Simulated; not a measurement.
Reaction: C2H2O (SMILES OC#C) → C2HO (SMILES C#C[O], doublet) + H (doublet) (the H-O bond breaks)
Each species at its own B3LYP-D3(BJ)/def2-TZVP minimum, one conformer.

Property: bond dissociation energy (enthalpy at 298 K, B3LYP-D3(BJ) rigid-rotor harmonic-oscillator terms), in kJ/mol. UHF or UKS for unpaired electrons; spin-orbit terms are left out. CBS(X,Y): correlation extrapolated as X^-3, Hartree-Fock from the larger set. A bracket is a step between two methods taken in the basis named. Functionals run without relativity, which enters their misses. Double hybrids freeze cores in their MP2 part. '+ core + X2C': CCSD(T) terms for core correlation (cc-pwCVTZ) and scalar relativity (cc-pVTZ-DK). For partners of very few electrons the exact lower level stands in for a higher one. The UHF reference of C2HO (C#C[O], doublet) is spin-contaminated (<S^2> up to 0.07 over the pure value in the sets run).

From measured enthalpies of formation at 298 K: 72.5 kcal/mol (Active Thermochemical Tables 1.112 (ions: stationary electron), as tabulated in the package chemicals). The calculations leave out spin-orbit terms.

Task: How far off this value is PBE/def2-TZVPD, in which direction, and which of these levels come nearer: r2SCAN/def2-TZVPD, B3LYP/def2-TZVPD, PBE0/def2-TZVPD, wB97M-V/def2-TZVPD, B2PLYP/def2-TZVPD, CCSD(T)/CBS(cc-pVTZ,cc-pVQZ) + core + X2C?

Result: PBE gives 261.4 kJ/mol, 41.9 kJ/mol below it. Errors of the others: r2SCAN/def2-TZVPD -48.5; B3LYP/def2-TZVPD -28.5; PBE0/def2-TZVPD -30.5; wB97M-V/def2-TZVPD -11.7; B2PLYP/def2-TZVPD -23.1; CCSD(T)/CBS(cc-pVTZ,cc-pVQZ) + core + X2C 2.7; CCSD(T)/CBS(cc-pVTZ,cc-pVQZ) + [CCSDT(Q) - CCSD(T)]/cc-pVTZ + core + X2C -0.6 kJ/mol. Nearer than PBE: B3LYP/def2-TZVPD, PBE0/def2-TZVPD, wB97M-V/def2-TZVPD, B2PLYP/def2-TZVPD, CCSD(T)/CBS(cc-pVTZ,cc-pVQZ) + core + X2C, CCSD(T)/CBS(cc-pVTZ,cc-pVQZ) + [CCSDT(Q) - CCSD(T)]/cc-pVTZ + core + X2C.
